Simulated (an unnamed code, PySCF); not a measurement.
Ga(H)(OH)2(PH3) (GaH6O2P), SMILES P.[OH][GaH][OH] (of its parts, which are bonded in the computed structure), neutral, multiplicity 1.

Geometry optimised at PBE-D3(BJ)/def2-SVP. The structure was generated by enumeration; whether it is a known compound was not checked. Other conformers were not sampled.

Vertical ionisation energy (IE) and electron affinity (EA) in eV. Rows of orbital energies are one-electron estimates. Where ΔSCF, EOM or ADC give a negative EA the extra electron is unbound and the value depends on the basis.

```csv
level,IE,EA
"−ε(HOMO), −ε(LUMO), B3LYP/def2-TZVP (PySCF)",…,…
"−ε(HOMO), −ε(LUMO), PBE/def2-TZVP (PySCF)",6.34,1.03
"ΔSCF, CAM-B3LYP/def2-SVPD (unnamed code), final states of multiplicity 2 and 2",10.08,-1.04
"ΔSCF, PBE/def2-SVPD (unnamed code), final states of multiplicity 2 and 2",9.30,-0.74
```

Q: Some entries are withheld; supply them. (An estimate is asked for; the answer gives what the named calculation found.)

A: 
- −ε(HOMO), −ε(LUMO), B3LYP/def2-TZVP (PySCF), IE: 7.57
- −ε(HOMO), −ε(LUMO), B3LYP/def2-TZVP (PySCF), EA: 0.40

Q: What vertical singlet–triplet gap does ΔSCF give with CAM-B3LYP/def2-SVPD (unnamed code) and with PBE/def2-SVPD (unnamed code)? (An estimate is asked for; the answer gives what the named calculation found.)

A: 6.08 and 5.27 eV (triplet above singlet where positive).
